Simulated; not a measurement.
Task: Valence configurations of Mc (all share [Rn]). Calculated with a radial shooting solver on a logarithmic mesh with Libxc functionals: Dirac Kohn-Sham, PBE, spin-unpolarised, spherical densities, point nucleus; open shells fill j = l - 1/2 first. Order these by energy: 5f13 6d10 7s2 7p4; 5f13.5 6d9 7s1 7p5.5; 5f14 6d10 7s0.5 7p4.5; 5f14 6d9 7s0.5 7p5.5; 5f14 6d10 7s1 7p4; 5f14 6d10 7s2 7p3; 5f14 6d10 7s1.5 7p3.5; 5f13.5 6d10 7s2 7p3.5; 5f14 6d10 7p5; 5f14 6d8 7s2 7p5.

Result: From the lowest, in eV above it: 5f14 6d10 7s2 7p3 0.000; 5f14 6d10 7s1.5 7p3.5 7.404; 5f14 6d10 7s1 7p4 15.063; 5f14 6d10 7s0.5 7p4.5 22.961; 5f14 6d10 7p5 31.083; 5f14 6d8 7s2 7p5 35.127; 5f14 6d9 7s0.5 7p5.5 41.428; 5f13.5 6d10 7s2 7p3.5 52.247; 5f13.5 6d9 7s1 7p5.5 87.915; 5f13 6d10 7s2 7p4 107.27. A standard periodic table (an extrapolation for this element) lists [Rn] 5f14 6d10 7s2 7p3 as the ground configuration; this level of theory agrees among the configurations tried. The energies are those of spherical spin-averaged densities, not of single terms.

Cost: 10 timed runs behind this needed 0.22 to 0.24 s of wall time each (median 0.23 s), on one thread (processor not recorded).
